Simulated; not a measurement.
Reaction (ligand exchange at the Si–O bond): `CO[SiH2]OC` + silanol → `CO[SiH2]O[SiH3]` + CH₃OH

Gas-phase electronic energies from the program, PBE0-D4/def2-TZVP geometries. CCSD(T)/CBS adds triple-zeta CCSD(T) − MP2 to the extrapolated MP2 energy (def2 sets, frozen cores). This one scheme is used for every species. Functionals use def2-TZVPP. HSE06 is defined as in plane-wave codes. One conformer a species, not always the lowest.

Task: Is it downhill or uphill in electronic energy at CCSD(T)/CBS, and by how much? (An estimate is asked.)

Result: Computed: Downhill: ΔE = -17.8 kJ/mol.

Task: What do these levels give: LDA (SPW92), PBE-D4, revPBE-D4, B97M-V, PBE0-D4, r2SCANh-D4, r2SCAN0-D4, HSE06-D4, B2PLYP, revPBE, LC-ωPBE, HF/CBS(def2)? (An estimate is asked.)

Result: The calculation gave: LDA (SPW92) -10.2, PBE-D4 -13.8, revPBE-D4 -14.0, B97M-V -16.0, PBE0-D4 -16.8, r2SCANh-D4 -16.3, r2SCAN0-D4 -17.4, HSE06-D4 -16.8, B2PLYP -16.0, revPBE -13.5, LC-ωPBE -15.6, HF/CBS(def2) -24.1 kJ/mol.

Largest T1 diagnostic among the species: 0.011.

From BLYP to BHLYP (50 % exact exchange), in def2-TZVPP and without D4, ΔE moves by −4.8 kJ/mol. In def2-TZVPP, CCSD(T) changes the Hartree–Fock value by +6.0 kJ/mol (the triples alone add +1.2 kJ/mol) and MP2 changes it by +7.1 kJ/mol. Leaving LDA and LC-ωPBE aside and taking each functional with its dispersion term where it has one, the values, not all of them listed here, spread over 7.6 kJ/mol, from BHLYP-D4 to PBE-D4.

Wall-clock times of runs on species here (6 to 13 atoms): revPBE-D4/def2-TZVPP single point (4 runs), 0.8 to 2.4 s each; BHLYP-D4/def2-TZVPP single point (4 runs), 1 to 4.4 s each; B97M-V/def2-TZVPP single point (4 runs), 3.5 to 13 s each; PBE0-D4/def2-TZVP vibrational analysis (4 runs), 22 s to 3.4 min each. They ran on 2 to 4 threads of Arm Neoverse V1 or Intel Xeon Platinum 8259CL (where recorded). Some hosts were shared with other jobs. The program was a development build.
